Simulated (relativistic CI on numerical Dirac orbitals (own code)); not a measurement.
## What each ingredient does to the levels of Cm89+

Base calculation: Dirac-Coulomb-Breit CI, KLI orbitals optimised for each configuration, model QED, unscaled Slater integrals.

Configuration list (outside the closed core 1s2): 2s²2p³, 2s2p⁴, 2p⁵, 2s²2p²3s, 2s²2p²3p, 2p⁴3s, 2s²2p²3d, 2p⁴3p, 2p⁴3d, 2s2p³3s, 2s2p³3p, 2s2p³3d, 2s²2p²4s, 2s²2p²4p, 2s²2p²4d, 2s²2p²4f. Levels of other configurations are missing.

The lowest level and the first level of each name with at least 55 % of one term (blank where a level has no safe partner in the second run):

```
         Level  Base (eV)  Shift (eV)
 2s²2p³ ²P°3/2        0.0         0.0
 2s²2p³ ⁴S°3/2     4885.5        -2.0
 2s²2p³ ²D°5/2     4905.3        -1.9
 2s²2p³ ²P°1/2     4990.2        -0.4
   2s2p⁴ ⁴P5/2     5426.2        -1.7
   2s2p⁴ ²S1/2     5583.9        -1.4
   2s2p⁴ ⁴P3/2    10360.5        -2.5
   2s2p⁴ ²D5/2    10403.7        -2.2
   2s2p⁴ ²P1/2    10514.0        -1.9
   2s2p⁴ ²D3/2    10516.4        -1.8
    2p⁵ ²P°3/2    11113.7        -8.9
    2p⁵ ²P°1/2    16050.9        -3.3
2s²2p²3s ⁴P3/2    19515.7        -0.7
2s²2p²3s ²P1/2    19530.2        -1.3
```

At this charge energies of transitions that change n are usually good to better than 1 %, and those within a shell (Δn = 0) to a few per cent.

One thing was changed in a second run, which moved the levels as shown. Which?
A. Breit term removed
B. configuration mixing switched off
C. P86 correlation estimate
D. QED terms removed
E. only the first 3 configurations

B. Configuration mixing switched off. Without mixing, levels that were pushed by configurations of the same parity and J return to their single-configuration places.

LS names give the leading component of a level, which can be under half, so a name can repeat, a term be missing and a line seem to break the LS rules.

Run times: two timed runs behind this took 1.1 s of wall time each, on one thread (processor not recorded).
